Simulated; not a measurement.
Exchange energies: the exact (Fock) value of the Kohn-Sham orbitals and density-functional approximations, in hartree. Species: Ge3+ [Ar] 3d10 4s1; Cd [Kr] 4d10 5s2; Li [He] 2s1; Po22+ [Kr] 4d10 4f14 5s2. All-electron calculation, non-relativistic Kohn-Sham, LDA (Slater exchange, Perdew-Wang correlation), spin-polarised, spherical densities, point nucleus. Program: a radial shooting solver on a logarithmic mesh with Libxc functionals. Every spin shell is full or empty, so the densities are truly spherical. Functionals are evaluated on that one density, not self-consistently.

| functional | Ge3+ | Cd | Li | Po22+ |
|---|---|---|---|---|
| exact | -76.5416 | -148.688 | -1.75072 | -354.273 |
| LDA | -72.184 | -141.44 | -1.5143 | -340.42 |
| revPBE | -76.503 | -148.34 | -1.7557 | -353.37 |
| PW91 | -76.668 | -148.76 | -1.7372 | -354.32 |
| PW86 | -76.735 | -148.51 | -1.7629 | -352.88 |
| AM05 | -72.583 | -141.94 | -1.5676 | -341.30 |
| B86b | -76.716 | -148.77 | -1.7475 | -354.21 |
| APBE | -77.007 | -149.24 | -1.7594 | -355.09 |
| TPSS | -76.618 | -148.35 | -1.7589 | -352.67 |
| revTPSS | -76.061 | -147.40 | -1.7568 | -350.98 |
| SCAN | -76.798 | -149.00 | -1.7534 | -354.26 |
| Tao-Mo | -76.167 | -147.57 | -1.7618 | -351.20 |
| MVS | -76.628 | -148.83 | -1.7526 | -354.35 |

Run times: 4 timed runs behind this needed 0.08 to 0.24 s of wall time each, on one thread (processor not recorded).
